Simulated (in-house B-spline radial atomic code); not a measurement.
A calculation on the polonium ion Po⁺ (with a hole in an inner shell): its settings, and results tabulated from the run. All numbers are computed (Dirac-Hartree-Fock, average of the jj configuration; Fermi nucleus of rms radius 5.5628 fm) with a radial B-spline atomic code at the basis-set limit, not measured.

In the input, a minus or plus after the letter marks the j = l - 1/2 or j = l + 1/2 subshell.

Command:
```bash
python run_scf.py task.json out
```
Settings (nuclear radius in fm, mass in u):
```
Z                84
configuration    1s2 2s2 2p6 3s2 3p6 3d10 4s2 4p6 4d10 4f14 5s2 5p6 5d-4 5d+5 6s2 6p4
hamiltonian      dirac
method           hf
spin_polarised   False
nucleus          fermi
rms_radius       5.5628
atomic_mass      208.98243
speed_of_light   137.035999084
```

Output (hartree, bohr):
```
 radial grid: 80 intervals, B-splines of order 8, outer radius 60 bohr

 iter        energy (Eh)    residual
    1      -22228.207974    1.18e+00
    2      -22229.332547    1.13e-01
    3      -22229.499485    2.38e-02
    4      -22229.503544    1.05e-02
    5      -22229.504097    1.75e-03
    6      -22229.504133    5.53e-04
    7      -22229.504136    8.64e-05
    8      -22229.504136    1.52e-05
    9      -22229.504136    8.29e-07

 total energy                    -22229.50414
 kinetic                           26073.7508
 electron-nucleus                 -56386.9274
 electron-electron                  8083.6724

 first-order corrections (not in the total)
   Gaunt                            30.2028
   retardation                      -3.2008
   frequency dependence             -0.6364
   self-energy                      23.1282
   Uehling                          -5.0657
   Wichmann-Kroll                    0.2409
   recoil                            0.0345

 orbital      occ     eigenvalue          <r>       <r^2>       <1/r>     <1/r^3>     <1/r^2>       r_max    small
 1s1/2      2.000     -3445.3306    0.0155387 0.000335617     105.129           -     28350.8    0.009481  1.03e-01
 2s1/2      2.000      -627.9448    0.0646454  0.00501524     26.1206           -     4184.09     0.05545  2.39e-02
 2p1/2      2.000      -602.5224    0.0529854  0.00352628      26.029           -     1318.35     0.04047  2.40e-02
 2p3/2      4.000      -512.1176    0.0621154  0.00470058     20.5115     25417.8     576.191     0.04838  2.10e-02
 3s1/2      2.000      -155.5548     0.167868   0.0323943     9.58231           -     969.701      0.1559  8.11e-03
 3p1/2      2.000      -144.1178     0.158692   0.0294453     9.47887           -     313.664      0.1453  8.05e-03
 3p3/2      4.000      -123.5568     0.175211   0.0356832     8.03874     6087.96     139.573      0.1611  7.18e-03
 3d3/2      4.000      -105.0915     0.152229   0.0272088      7.9198     1065.84     78.7946       0.125  7.03e-03
 3d5/2      6.000      -100.7835     0.157231   0.0288988     7.60373     861.892     71.2888      0.1294  6.80e-03
 4s1/2      2.000       -38.1025     0.369704    0.154322     4.06213           -     251.377        0.35  2.80e-03
 4p1/2      2.000       -33.0737      0.37057    0.156277     3.95067           -     80.3069      0.3475  2.70e-03
 4p3/2      4.000       -27.9023     0.403778    0.185255     3.47346     1518.61     36.4358      0.3786  2.39e-03
 4d3/2      4.000       -19.7339     0.406751    0.190924     3.27606     244.068     19.4716      0.3695  2.18e-03
 4d5/2      6.000       -18.7504      0.41791    0.201361     3.16355     192.586     17.5902      0.3792  2.09e-03
 4f5/2      6.000        -8.0697     0.424514    0.213936     2.83882     43.3916     9.89348      0.3335  1.73e-03
 4f7/2      8.000        -7.8393     0.430139    0.219462     2.79791     41.0852     9.58501       0.338  1.70e-03
 5s1/2      2.000        -7.7783      0.81482    0.742309     1.69306           -     54.3157      0.7571  7.57e-04
 5p1/2      2.000        -5.9352     0.864388    0.840193     1.57679           -     16.2304      0.7902  6.75e-04
 5p3/2      4.000        -4.8588     0.944403     1.00298     1.40896     286.366     7.45069      0.8604  5.80e-04
 5d3/2      4.000        -2.1514      1.12681     1.45402     1.16168     33.9538     3.19796      0.9725  4.11e-04
 5d5/2      5.000        -2.0058      1.16275     1.54914     1.12205      26.415     2.88259       1.001  3.89e-04
 6s1/2      2.000        -1.2032      2.01121     4.54807    0.642526           -     8.30115       1.776  1.38e-04
 6p1/2      1.333        -0.7599      2.33217     6.15336    0.549349           -     2.10734       2.014  1.02e-04
 6p3/2      2.667        -0.6294      2.60952     7.70404    0.484053      31.595    0.936265       2.242  8.02e-05
```

Run time, properties included: 1.5 s on 1 thread of Arm Neoverse V2, with other jobs on the host.

For the Dirac Hamiltonian the kinetic term is c α·p + (β - 1)c².
